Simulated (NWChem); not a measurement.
|  | SMILES | formula | geometry optimised at |
|---|---|---|---|
| A | F[C](F)(F)[InH2] | CH2F3In | PBE0/def2-SVP |
| B | [SH][Sr][F] | SrHSF | PBE0/def2-SVP |
| C | [SbH2][CH3] | CH5Sb | PBE0/def2-SVP |
| D | CB(O)N=C=O | C2H4BNO2 | PBE0/def2-SVP |

Problem. Rank by dipole moment, lowest first, as NWChem gives it at B3LYP/def2-SVP; def2 core potentials past Kr. Flexible species stand in one conformer each, which need not be the lowest.

Solution. C (0.67 D), A (2.24 D), D (3.55 D), B (6.43 D)
